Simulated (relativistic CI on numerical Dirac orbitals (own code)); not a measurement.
Calculated at this level of theory: Dirac-Coulomb-Breit CI, orbitals from a KLI potential per configuration, a model potential for QED, unscaled Slater integrals (own radial code, finite nucleus).

The strongest absorption lines from the ground level of an ion, among the configurations computed and to levels below about 3500 eV (vacuum wavelength in Å, gf): 3.5919 (0.58), 3.6355 (0.53), 3.6586 (0.83), 3.8597 (0.7), 4.0177 (0.7), 4.0326 (0.44), 17.853 (1.5), 18.781 (0.51).

(1) Which ion is it?
A. Tl⁵⁵⁺
B. Cm⁷⁰⁺
C. Md⁷⁵⁺
D. Pa⁶⁵⁺

Answers

(1) D. Pa⁶⁵⁺ has 26 electrons and the ground level 3s²3p⁶3d⁸ ³F4; the strongest line goes to 3s²3p⁵3d⁹ ³D°3. The pattern of lines fixes the number of electrons, and along that sequence the line energies rise steadily with the charge (about as its square where n changes within one kind of shell, about linearly where n is kept but much faster in heavy ions where fine structure, which grows about as Z⁴, sets the gap, and irregularly where shells cross), which fixes Z. Configurations outside the model, such as inner-shell arrays, can give stronger lines. At this charge energies of transitions that change n are usually good to better than 1 %, and those within a shell (Δn = 0) to a few per cent.

LS names give the leading component of a level, which can be under half, so a name can repeat, a term be missing and a line seem to break the LS rules.

Cost: the calculation behind this needed 1.7 s of wall time on one thread (processor not recorded).
